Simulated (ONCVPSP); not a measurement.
# Logarithmic derivatives: selenium, ONCV

selenium (Se), optimised norm-conserving Vanderbilt (ONCV), made with ONCVPSP 4.0.1 (PBE, scalar-relativistic). Core [Ar] 3d10, reference 4s2 4p3 (charge +1). Waves: 4s: rc 1.40 bohr, ncon 4, nbas 8, qcut 5 1/bohr, 2 projectors, debl 1.7 Ha; 4p: rc 1.50 bohr, ncon 4, nbas 8, qcut 4.9 1/bohr, 2 projectors, debl 1.2 Ha; d scattering state at 0.38 Ha: rc 1.30 bohr, ncon 4, nbas 7, qcut 8.5 1/bohr, 2 projectors, debl 3.4 Ha. Local part: polynomial inside 0.90 bohr (lpopt 3, dvloc0 0 Ha). Core correction: Teter function, fcfact 2.5, rcfact 1.7.

The phase is arctan(r·R′/R) of the radial function R(r), unwrapped; energies in Ha, scanned from -2 to 5 Ha. A pole is an energy at which the radial function vanishes at the test radius. The pseudo phase is shifted by a multiple of π to meet the all-electron one at the reference energy, and phase errors are pseudo minus all-electron; the curves can meet again beyond the range given. Levels narrower than the energy grid can be missing from the lists of poles.

Problem. For each channel, where are the poles, and over which energies does the pseudopotential scatter like the atom?

Solution.

```
channel  radius (bohr)  reference energy (Ha)  poles, all-electron  poles, pseudo  unbroken range about the reference energy with phases within 0.05 rad  phase error 1 Ha above the reference energy (rad)
      s           1.42                  -0.99                 3.50           3.55                                                              below 0.4                                             -0.000
      p           1.52                  -0.57                 3.51           3.16                                                              below 3.5                                             -0.000
      d           1.32                   0.38                 none          -1.46                                                             above -1.0                                             +0.008
```

Note: ghosts flagged at negative energy: d at -45.1 eV; GHOST(+) flagged for s at 10.4 eV. A true bound ghost makes a file unfit for plane-wave use.

Phases in the d channel:

```json
{"E (Ha)": "-1.98", "all-electron": "1.541", "pseudo": "3.340"}
{"E (Ha)": "-1.62", "all-electron": "1.395", "pseudo": "1.806"}
{"E (Ha)": "-1.26", "all-electron": "1.297", "pseudo": "1.410"}
{"E (Ha)": "-0.90", "all-electron": "1.213", "pseudo": "1.254"}
{"E (Ha)": "-0.54", "all-electron": "1.128", "pseudo": "1.143"}
{"E (Ha)": "-0.18", "all-electron": "1.029", "pseudo": "1.034"}
{"E (Ha)": "0.18", "all-electron": "0.906", "pseudo": "0.906"}
{"E (Ha)": "0.54", "all-electron": "0.740", "pseudo": "0.740"}
{"E (Ha)": "0.90", "all-electron": "0.510", "pseudo": "0.513"}
{"E (Ha)": "1.26", "all-electron": "0.201", "pseudo": "0.208"}
{"E (Ha)": "1.62", "all-electron": "-0.163", "pseudo": "-0.153"}
{"E (Ha)": "1.98", "all-electron": "-0.504", "pseudo": "-0.495"}
{"E (Ha)": "2.34", "all-electron": "-0.767", "pseudo": "-0.762"}
{"E (Ha)": "2.70", "all-electron": "-0.955", "pseudo": "-0.952"}
{"E (Ha)": "3.06", "all-electron": "-1.088", "pseudo": "-1.087"}
{"E (Ha)": "3.42", "all-electron": "-1.185", "pseudo": "-1.185"}
{"E (Ha)": "3.78", "all-electron": "-1.258", "pseudo": "-1.258"}
{"E (Ha)": "4.14", "all-electron": "-1.315", "pseudo": "-1.315"}
{"E (Ha)": "4.50", "all-electron": "-1.361", "pseudo": "-1.360"}
{"E (Ha)": "4.86", "all-electron": "-1.399", "pseudo": "-1.397"}
```

The ONCVPSP run behind this took 5.1 s (wall time) on one thread (processor not recorded).
